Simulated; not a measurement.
Results of a calculation; reference values are marked as such.
Species: Zr4+. Configuration: [Ar] 3d10 4s2 4p5.75 4f0.25 (fractional occupations, a model configuration).

Code: a radial shooting solver on a logarithmic mesh with Libxc functionals. Model: Dirac Kohn-Sham, revPBE, spin-unpolarised, spherical densities, finite nucleus; open shells fill j = l - 1/2 first; Fermi nuclear charge, rms radius 4.2694 fm.

Energy parts (hartree):
total: -3595.78645
kinetic: 3716.11797
electron-nucleus: -8618.37353
Hartree: 1419.46299
exchange-correlation: -112.99388

Orbitals (lengths in bohr, moments of r in powers of bohr; r(max) is where P^2 peaks):
orbital  occ.  eigenvalue (hartree)   r(max)
1s1/2       2             -656.4646  0.02413
2s1/2       2             -92.39568   0.1371
2p1/2       2             -84.71082   0.1070
2p3/2       4             -81.55599   0.1106
3s1/2       2             -16.53244   0.4082
3p1/2       2             -13.67254   0.3962
3p3/2       4             -13.16961   0.4053
3d3/2       4              -8.13382   0.3457
3d5/2       6              -8.04181   0.3484
4s1/2       2              -3.57704    1.070
4p1/2       2              -2.78428    1.145
4p3/2    3.75              -2.71286    1.168
4d3/2       0              -1.53829    1.420
4d5/2       0              -1.52993    1.428
4f5/2    0.25              -0.67669    2.744
4f7/2       0              -0.67658    2.745
5s1/2       0              -1.25722    2.550
5p1/2       0              -1.04063    2.857
5p3/2       0              -1.02586    2.900
5f5/2       0              -0.41493    6.180
5f7/2       0              -0.41486    6.181

The highest occupied level is 4f5/2 at -18.414 eV. The configuration is held as typed, so some empty levels lie below it. Summed over all electrons, <r^2> = 21.86 bohr^2, which gives a Langevin (diamagnetic) susceptibility term of -17.3 x 10^-6 cm^3/mol. The electron density at the nucleus is 7.478e+04 e/bohr^3.

The calculation behind this took 0.17 s of wall time on one thread (processor not recorded).
